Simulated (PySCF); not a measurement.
CdI, charge +1, singlet, at a GFN2-xTB geometry (such geometries of metal compounds can be far from the true shape) (core potentials on Cd, I).

PySCF was given this input:
```python
from pyscf import gto, scf, dft, tdscf

mol = gto.Mole()
mol.atom = '''
    Cd   -0.000000   -0.000000   -1.341360
    I     0.000000    0.000000    1.214817
'''
mol.basis = 'def2-svp'
mol.ecp = {'Cd': 'def2-svp', 'I': 'def2-svp'}
mol.charge = 1
mol.spin = 0
mol.verbose = 4
mol.build()

mf = dft.RKS(mol)
mf.xc = 'pbe'
mf.kernel()
td = mf.TDA()
td.nstates = 10
td.kernel()
td.analyze(verbose=3)
```

Problem. Estimate the HOMO-LUMO gap that PBE/def2-SVP, TDA (PySCF) returns for this input.

Solution. 0.89 eV

Problem. What is the computed total energy (PBE/def2-SVP, TDA)?

Solution. -465.145889 Ha

Problem. What is the computed Mulliken (on the basis functions themselves) charges in atom order (PBE/def2-SVP, TDA)?

Solution. Cd1 0.82, I2 0.18

Problem. Give the number of basis functions at the level PBE/def2-SVP, TDA.

Solution. 57

Problem. What is the computed lowest excitation energy found (PBE/def2-SVP, TDA)?

Solution. 1.14 eV

Problem. What are the six lowest singlet excitation energies, out of the ten found, at PBE/def2-SVP, TDA?

Solution. 1.14, 1.14, 4.62, 5.16, 5.21, 5.21 eV
